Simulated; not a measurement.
`OC(O)[SeH]` + `C[SiH2][AlH][AlH2]` → `[AlH2][AlH][SeH]` + `C[SiH2]C(O)O`  (redistribution)

Calculated with an electronic-structure code (gas phase, PBE0-D4/def2-TZVP geometries, no zero-point term in ΔE). CCSD(T)/CBS is the MP2 limit (def2-TZVPP, def2-QZVPP) plus CCSD(T) − MP2 in def2-TZVPP, frozen cores. DFT in def2-TZVPP. For Se outer-core shells are correlated without core-valence functions, which leaves a few kJ/mol of doubt a bond. Scalar relativity is left out up to krypton. One conformer a species, not always the lowest.

```csv
species,ωB97X-V energy (Eh)
`OC(O)[SeH]`,-2592.29864
`C[SiH2][AlH][AlH2]`,-817.13624
`[AlH2][AlH][SeH]`,-2888.54004
`C[SiH2]C(O)O`,-520.95509
```

Question: Work out ΔE.

Answer: ΔE = (-2888.54004) + (-520.95509) − (-2592.29864) − (-817.13624) = -0.06025 Eh = -1.64 eV. CCSD(T)/CBS gives -1.67 eV.

Largest T1 diagnostic among the species: 0.012.

In def2-TZVPP, CCSD(T) changes the Hartree–Fock value by +0.16 eV (the triples alone add +0.03 eV) and MP2 changes it by +0.08 eV. From PBE to PBE0 (25 % exact exchange), in def2-TZVPP and without D4, ΔE moves by −0.09 eV.

Wall times of runs on species here (7 to 13 atoms): PBE0-D4/def2-TZVPP single point (4 runs), 1.9 to 4.2 s each; PBE0-D4/def2-TZVP vibrational analysis (3 runs), 88 s to 2.7 min each. They ran on 2 to 4 threads of various Arm Neoverse and Intel Xeon processors. The hosts were shared, and the program was a development build.
